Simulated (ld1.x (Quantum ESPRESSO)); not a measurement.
## PBE ultrasoft dataset for C (Z = 6), non-relativistic all-electron reference.

C, ultrasoft, made with ld1.x (Quantum ESPRESSO) 7.5 (PBE, non-relativistic). Core [He], reference 2s2 2p2. Waves: 2s (bound): rcut 1.05, rcutus 1.50 bohr; 2s channel at 3.8 Ry: rcut 1.05, rcutus 1.50 bohr; 2p (bound): rcut 2.40, rcutus 3.00 bohr; 2p channel at 0.45 Ry: rcut 2.40, rcutus 3.00 bohr. Local part: all-electron potential smoothed inside 1.15 bohr (lloc = -1). Core correction: Bessel-smoothed model core inside 1.30 bohr. Augmentation charge: built from norm-conserving waves at rcut, not smoothed further.

All-electron outer shells of the reference configuration (PBE, non-relativistic, ld1.x):

```
shell  level (eV)  outermost node (bohr)  outermost maximum (bohr)
   2s      -13.74                   0.38                      1.22
   2p       -5.29                      –                      1.20
```

Task: Is the overlap operator S = 1 + Σ q|β⟩⟨β| positive definite (Bessel basis up to 400 Ry)?

Result: No: its lowest eigenvalue is -9.377, in the p channel, so the generalised eigenproblem breaks down once the basis is large enough.

Its largest configuration-test error is +1079 meV (2s1 2p0), which is poor. Test run stopped at test 6 of 7 (negative rho), 1 before it not solved. Not counted: 2s2 2p1 (solver errors, printed error -6.6 eV).

The ghost test of this file was not conclusive. Its overlap operator is not positive definite in a basis up to 400 Ry (lowest eigenvalue p -9.38), so the file is unfit for use: the generalised eigenproblem breaks down once the basis is large enough, and its test numbers describe a broken file.

The run behind this needed 1.3 s on one thread (processor not recorded).
